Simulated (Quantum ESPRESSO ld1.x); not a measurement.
Q: Pa3+, configuration [Rn] 6f2 (not the ground configuration). All-electron calculation, scalar-relativistic Kohn-Sham, LDA (Slater exchange, Hedin-Lundqvist correlation), spin-unpolarised, spherical densities, point nucleus. Program: ld1.x of Quantum ESPRESSO 7.5. Some entries of the table are withheld. Estimate them.

| orbital | occ. | eigenvalue (eV) | r(max) (bohr) | <1/r> (bohr^-1) |
|---|---|---|---|---|
| 1s | 2 | -113010.661 | 0.008280 | 120.6 |
| 2s | 2 | -21076.178 | 0.04911 | 28.39 |
| 2p | 6 | (1) | (2) | 23.81 |
| 3s | 2 | -5331.549 | 0.1390 | 10.47 |
| 3p | 6 | -4358.242 | 0.1415 | 9.177 |
| 3d | 10 | (3) | 0.1155 | 8.528 |
| 4s | 2 | -1378.276 | 0.3096 | 4.564 |
| 4p | 6 | -1060.275 | 0.3306 | 4.021 |
| 4d | 10 | -736.140 | 0.3338 | 3.633 |
| 4f | 14 | -390.615 | 0.2904 | 3.288 |
| 5s | 2 | -335.721 | 0.6453 | 2.053 |
| 5p | 6 | -237.566 | 0.7170 | 1.773 |
| 5d | 10 | -133.175 | 0.8129 | 1.471 |
| 6s | 2 | -82.029 | 1.357 | 0.9083 |
| 6p | 6 | -56.250 | 1.590 | 0.7511 |
| 5f | 0 | -39.018 | 1.065 | 0.9787 |
| 7s | 0 | -27.516 | 2.892 | 0.4190 |
| 6f | 2 | -12.904 | 3.796 | 0.3050 |

A: 
(1) 2p eigenvalue (eV): -17577.575
(2) 2p r(max) (bohr): 0.04185
(3) 3d eigenvalue (eV): -3501.008

Timing: the calculation behind this took 0.83 s on one thread (processor not recorded).
